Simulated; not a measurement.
The gradient vanishes at this geometry of WH6.

```xyz
7

W      0.0000     0.0000     0.0000
H      0.0000     0.8310     1.4754
H      0.0000     0.8310    -1.4754
H      1.4754    -0.8310     0.0000
H      0.0000     1.7766     0.0000
H     -1.4754    -0.8310     0.0000
H      0.0000    -1.7766     0.0000
```
Charge 0, spin multiplicity 1.

Q: A frequency calculation with Hartree-Fock/def2-TZVP with def2 ECPs, restricted as run follows. What does it show?

A: Saddle of order 2, 480i, 480i cm⁻¹. Harmonic wavenumbers (cm⁻¹): 480i, 480i, 262, 262, 680, 817, 876, 982, 982, 1711, 2008, 2081, 2137, 2137, 2146. The two imaginary modes are a degenerate pair of this D2d structure. Stepping along the imaginary modes and relaxing lowers the energy by 27.7 kcal/mol: the bonds are kept, in a shape that is six-coordinate with largest angles of 122° and 122° (that point against this one: H–W 1.68/1.74 against 1.69/1.78 Å; sorted bond angles differing by up to 58°), and the point group is then C5v (minimum). Another start of this set ends 0.34 kcal/mol lower than the final point (six-coordinate with largest angles of 122° and 122°; that end against this one: H–W 1.66/1.72 against 1.68/1.74 Å; sorted bond angles differing by up to 43°; C3v). Spin–orbit coupling is left out, which matters for heavy atoms.
